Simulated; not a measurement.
One start relaxed at several levels (unnamed code in def2-TZVP; the program runs unrestricted): FeO, multiplicity 5.

```xyz
2

Fe     0.0093     0.0277    -0.8764
O     -0.0093    -0.0277     0.8764
```
Charge 0, spin multiplicity 5.

Bonds are judged by distance (1.2 times the sum of covalent radii, 1.32 for bridging hydrogen, 1.5 where pieces are held stiffly; atoms across a flat four-ring of two O, N, S or halogen bridges, and doubly bridged s-block atoms, are not joined).

The multiplicity alone is fixed; the levels may sit in different spatial states.

```csv
level,first stationary point,lowering from it (kcal/mol),final structure,point group,Fe–O bonds (Å),lowest mode (cm⁻¹),"rough cost (core-s, shared machine)"
PBE,minimum,0.0,same bonds,C∞v,1.604,920,70
r2SCAN,minimum,0.0,same bonds,C∞v,1.590,950,90
B3LYP (VWN5),minimum,0.0,same bonds,C∞v,1.608,909,60
PBE0,minimum,0.0,same bonds,C∞v,1.598,922,60
```

No other multiplicity that converged ends lower.
PBE: At the end point <S²> = 6.02.
r2SCAN: At the end point <S²> = 6.03.
B3LYP (VWN5): At the end point <S²> = 6.04.
PBE0: At the end point <S²> = 6.05.
